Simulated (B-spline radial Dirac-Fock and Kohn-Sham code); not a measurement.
**Neutral rutherfordium: differential elastic cross section for electrons at 88.5 eV**

Model: relativistic (Dirac) partial waves in the static field of the Dirac-Fock atom with Furness-McCarthy exchange, without polarisation or absorption potentials. Program: a B-spline atomic structure program. Below a few hundred eV the neglected polarisation potential matters, most of all at small angles.

| θ (°) | dσ/dΩ (Å²/sr) | Sherman function |
| --- | --- | --- |
| 5 | 40.1 | 0.006 |
| 10 | 28.1 | 0.015 |
| 15 | 16.3 | 0.028 |
| 20 | 8.01 | 0.050 |
| 25 | 3.39 | 0.085 |
| 30 | 1.21 | 0.130 |
| 35 | 0.373 | 0.105 |
| 40 | 0.173 | -0.286 |
| 45 | 0.193 | -0.533 |
| 50 | 0.227 | -0.541 |
| 55 | 0.205 | -0.560 |
| 60 | 0.140 | -0.624 |
| 65 | 0.0729 | -0.700 |
| 70 | 0.0332 | -0.412 |
| 75 | 0.0270 | 0.639 |
| 80 | 0.0386 | 0.953 |
| 85 | 0.0463 | 0.927 |
| 90 | 0.0383 | 0.948 |
| 95 | 0.0205 | 0.975 |
| 100 | 0.0125 | -0.131 |
| 105 | 0.0354 | -0.665 |
| 110 | 0.0974 | -0.422 |
| 115 | 0.186 | -0.276 |
| 120 | 0.270 | -0.197 |
| 125 | 0.313 | -0.151 |
| 130 | 0.292 | -0.123 |
| 135 | 0.208 | -0.108 |
| 140 | 0.0966 | -0.103 |
| 145 | 0.0144 | -0.025 |
| 150 | 0.0201 | 0.257 |
| 155 | 0.152 | 0.046 |
| 160 | 0.407 | 0.015 |
| 165 | 0.741 | 0.005 |
| 170 | 1.07 | 0.002 |
| 175 | 1.32 | 0.001 |

The total elastic cross section is 11.4 Å², the first transport cross section 2.44 Å² and the second, weighted with (3/2) sin²θ, 2.31 Å². The mean deflection is ⟨1 − cos θ⟩ = 0.213, and 9.6 % of the collisions scatter beyond 90°.

On this grid of angles the cross section has minima near 40°, 75°, 100°, 145°, from interference among the few low partial waves with large phase shifts.

Values without a named source are computed, but for edge energies of neutral atoms, which are taken from tables.
